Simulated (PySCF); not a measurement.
**Structure from NMR data**

The spectra below were simulated for a compound C$_{5}$H$_{8}$OSi.

¹H NMR (400 MHz, computed): δ 7.45 (m, 1H), 7.33 (m, 1H), 6.52 (m, 1H), 3.93 (t, 3H), 2.17 (q, 2H).

¹³C{¹H} NMR (computed): δ 148.2 (CH), 142.9 (CH), 129.9 (C), 118.1 (CH), 8.7 (CH2).

All values are calculated (PySCF): GFN2-xTB structure, shielding tensors at PBE0/pcSseg-1 (GIAO). No solvent model, no relativistic terms, a single conformation, one averaged value for each set of equivalent atoms.

Chemical shifts δ = σref − σ; ¹H, ¹³C vs TMS, all at this level.

Question: Which candidate is it?
A. C=C1[SiH2]OC=C1C
B. C=C1CC=C[SiH2]O1
C. C=C1C=CCO[SiH2]1
D. [SiH3]Cc1ccoc1

Answer: D. 

- The formula gives 3 degrees of unsaturation (1 ring in the answer).
- 5 carbon signals for 5 carbons: no two carbons are equivalent.
- Carbon types of the structure: 1 × C, 3 × CH, 1 × CH2, leaving 3 H on heteroatoms.
- δC 148.2, 142.9: aromatic CH next to the ring oxygen.
- δC 129.9: substituted aromatic carbon.
- δC 118.1: aromatic CH.
- δH 7.45, 7.33: hydrogen on an aromatic CH next to the ring oxygen; ring-current deshielding.
- δH 2.17: hydrogen on an sp3 CH2 bonded to Si, on an aromatic ring; benzylic-type position, deshielded by the ring.

The others: C=C1[SiH2]OC=C1C has carbons computed at 159.8, 153.2, 124.9, 123.2, 12.0, with a different DEPT pattern; C=C1CC=C[SiH2]O1 would give 6 signals for carbon-bound and other non-exchanging H, not 5; C=C1C=CCO[SiH2]1 would give 6 signals for carbon-bound and other non-exchanging H, not 5.

Shifts are as computed. Against solution values, carbons near 30 ppm lie about +3 ppm off and those near 130 ppm about +5 ppm. Of 1211 compounds with measured shifts, 218 miss one by over three times the rms of a fit or turn the order of signals round; such compounds aren't used in these exercises. Multiplicities follow the n + 1 count of equivalent neighbours, as no J values were calculated; m marks all less simple cases, F and P coupling included.

Time and hardware: 4 timed runs behind this (PBE0/pcSseg-1 NMR shielding; inputs of 15 atoms) took 15 to 26 s of wall time each, on one thread of various AMD EPYC, Arm Neoverse and Intel Xeon processors (where recorded). Some hosts were shared with other jobs.
